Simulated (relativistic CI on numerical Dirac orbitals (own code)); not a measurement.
# Charge states of einsteinium

These numbers are calculated, not measured: Dirac-Coulomb-Breit CI, separate exchange-only KLI orbitals for each configuration, model QED, valence Slater integrals scaled by 0.9 (own radial code, finite nucleus).

Each species is treated in one configuration, given outside its closed core. Radial values are for the open shell of highest l, unscaled and averaged over j; ζ includes the Breit term. Labels give the leading LS character, summed over repeated terms.

```tsv
Ion	Configuration	Its lowest level	LS weight (%)	⟨r⟩ (bohr)	⟨r²⟩ (bohr²)	ζ (cm⁻¹)	g_J	g√(J(J+1))
Es⁷⁶⁺	3d⁵	?	?	?	?	?	?	?
Es⁷⁷⁺	3d⁴	³P0	62	0.1179	0.01608	922400		0.00
Es⁷⁸⁺	3d³	J = 3/2 (mixed)	44	0.1172	0.0159	934800	0.753	1.46
Es⁷⁹⁺	3d²	³F2	69	0.1166	0.01573	947400	0.764	1.87
Es⁸⁰⁺	3d	²D3/2	100	0.116	0.01556	960100	0.774	1.50
Es⁸¹⁺	3s²3p⁶	¹S0	100					0.00
Es⁸²⁺	3s²3p⁵	²P°3/2	100	0.1265	0.01873	8.035e+06	1.308	2.53
Es⁸³⁺	3s²3p⁴	³P2	67	0.1261	0.01859	8.102e+06	1.310	3.21
Es⁸⁴⁺	3s²3p³	J = 3/2 (mixed)	49	0.1256	0.01845	8.168e+06	1.313	2.54
Es⁸⁵⁺	3s²3p²	³P0	67	0.1251	0.01831	8.235e+06		0.00
Es⁸⁶⁺	3s²3p	²P°1/2	100	0.1247	0.01818	8.303e+06	0.627	0.54
Es⁸⁷⁺	3s²	¹S0	100					0.00
Es⁸⁸⁺	3s	²S1/2	100	0.1221	0.01719		1.963	1.70
Es⁸⁹⁺	2s²2p⁶	¹S0	100					0.00
Es⁹⁰⁺	2s²2p⁵	²P°3/2	100	0.04663	0.002704	3.048e+07	1.268	2.46
Es⁹¹⁺	2s²2p⁴	³P2	67	0.04639	0.002676	3.08e+07	1.269	3.11
Es⁹²⁺	2s²2p³	J = 3/2 (mixed)	50	0.04616	0.002649	3.113e+07	1.271	2.46
Es⁹³⁺	2s²2p²	³P0	67	0.04594	0.002622	3.147e+07		0.00
Es⁹⁴⁺	2s²2p	²P°1/2	100	0.04572	0.002596	3.18e+07	0.564	0.49
Es⁹⁵⁺	2s²	¹S0	100					0.00
Es⁹⁶⁺	2s	²S1/2	100	0.04843	0.002843		1.899	1.64
Es⁹⁷⁺	1s²	¹S0	100					0.00
```

Problem. Fill in the row of Es⁷⁶⁺.

Solution. Its lowest level J = 5/2 (mixed); LS weight (%) 29; ⟨r⟩ (bohr) 0.1185; ⟨r²⟩ (bohr²) 0.01626; ζ (cm⁻¹) 910100; g_J 1.201; g√(J(J+1)) 3.55.

Run times: 22 timed runs behind this took 0.03 to 0.06 s of wall time each (median 0.04 s), on one thread (processor not recorded).
